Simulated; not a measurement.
Reactions of C₂H₇BO₂ (`CB(O)CO`).

Isolated molecules relaxed with PBE0-D4/def2-TZVP; ΔE leaves out vibrations. CCSD(T)/CBS is the MP2 limit (def2-TZVPP, def2-QZVPP) plus CCSD(T) − MP2 in def2-TZVPP, frozen cores. This one scheme is used for every species. Functionals use def2-TZVPP. B3LYP here is the variant with VWN-RPA as its local correlation; programs differ in this. Elements past krypton have def2 core potentials. For Au outer-core shells are correlated without core-valence functions, which leaves a few kJ/mol of doubt a bond. Each species was taken in one conformer, which may not be the lowest.

| reaction | CCSD(T)/CBS(def2) (kcal/mol) |
| --- | --- |
| `CB(O)CO` + `OB(F)O[SiH3]` → `COB(F)O[SiH3]` + `OBCO` | ? |
| `CB(O)CO` + NH₃ → `CB(N)O` + CH₃OH | -26.6 |
| `CB(O)CO` + `N=C=O` → `O=C=NCO` + `CBO` | 9.2 |
| `CB(O)CO` + H₂O → `CB(O)O` + CH₃OH | -29.6 |
| `CB(O)CO` + `N=CS` → `N=CSCO` + `CBO` | ? |
| `CB(O)CO` + `[SH][Au]` → `C[S][Au]` + `OBCO` | 12.8 |

(1) Fill in the missing values. (Best estimate.)

Largest T1 diagnostic: 0.025, for `[SH][Au]`, so its coupled-cluster energy is less sure.

Answers

(1) Computed: `CB(O)CO` + `OB(F)O[SiH3]` → `COB(F)O[SiH3]` + `OBCO`: +22.4 kcal/mol; `CB(O)CO` + `N=CS` → `N=CSCO` + `CBO`: +4.2 kcal/mol.

Wall times of runs on species here (3 to 12 atoms): PBE0-D4/def2-TZVPP single point (16 runs), 0.2 to 6 s each; PBE0-D4/def2-TZVP vibrational analysis (14 runs), 0.8 s to 4.2 min each. They ran on 2 to 4 threads of various AMD EPYC and Arm Neoverse processors (where recorded). Some hosts were shared, so the times are rough. The program was a development build.
